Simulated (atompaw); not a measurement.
**Scattering properties, PAW (atompaw) potential for gold**

atompaw 4.2.0.5 input, output lines left out:

```
Au 79
GGA-PBE scalarrelativistic loggrid 2001 logderivrange -3 5 201
6 6 5 4 0 0
6 0 0
6 1 0
0 0 0
c
c
c
c
c
v
c
c
c
c
v
c
c
v
c
2
2.55 2.50 1.75 2.40
y
0.7
n
y
2.7
n
y
-0.75
n
custom polynom gramschmidtortho sinc
bessel
2.55
2.40
2.55
2.55
2.25
2.55
```

The phase is arctan(r·u′/u) with u = r·R(r), unwrapped; energies in Ry, scanned from -3 to 5 Ry. A pole is an energy at which the radial function vanishes at the test radius. The pseudo phase is shifted by a multiple of π to meet the all-electron one at the reference energy, and phase errors are pseudo minus all-electron; the curves can meet again beyond the range given. Levels narrower than the energy grid can be missing from the lists of poles.

A narrow feature of the pseudo curve, probably an extra level, lies near -0.32 Ry in the p channel; the grid steps over it, so the window and error are not given (n/a).

**Question.** For each channel, where are the poles, and over which energies does the pseudopotential scatter like the atom?

**Answer.**

```json
{"channel": "s", "radius (bohr)": "2.56", "reference energy (Ry)": "-0.97", "poles, all-electron": "1.01", "poles, pseudo": "1.01, 3.40", "unbroken range about the reference energy with phases within 0.05 rad": "below 3.1", "phase error 1 Ry above the reference energy (rad)": "-0.000"}
{"channel": "p", "radius (bohr)": "2.56", "reference energy (Ry)": "-0.49", "poles, all-electron": "2.78", "poles, pseudo": "2.78", "unbroken range about the reference energy with phases within 0.05 rad": "n/a", "phase error 1 Ry above the reference energy (rad)": "n/a"}
{"channel": "d", "radius (bohr)": "2.56", "reference energy (Ry)": "-1.13", "poles, all-electron": "-0.78", "poles, pseudo": "-0.78", "unbroken range about the reference energy with phases within 0.05 rad": "below 1.5", "phase error 1 Ry above the reference energy (rad)": "+0.000"}
```

Phases in the s channel:

| E (Ry) | all-electron | pseudo |
| --- | --- | --- |
| -3.00 | 1.237 | 1.237 |
| -2.52 | 1.164 | 1.163 |
| -2.04 | 1.024 | 1.024 |
| -1.56 | 0.681 | 0.681 |
| -1.08 | -0.280 | -0.280 |
| -0.60 | -1.081 | -1.081 |
| -0.12 | -1.355 | -1.355 |
| 0.36 | -1.478 | -1.478 |
| 0.84 | -1.550 | -1.550 |
| 1.32 | -1.602 | -1.602 |
| 1.80 | -1.645 | -1.646 |
| 2.28 | -1.686 | -1.689 |
| 2.76 | -1.731 | -1.741 |
| 3.24 | -1.786 | -1.935 |
| 3.72 | -1.864 | -4.929 |
| 4.20 | -1.994 | -5.049 |
| 4.68 | -2.270 | -5.245 |

The atompaw run behind this needed 6.1 s of wall time on one thread (processor not recorded).
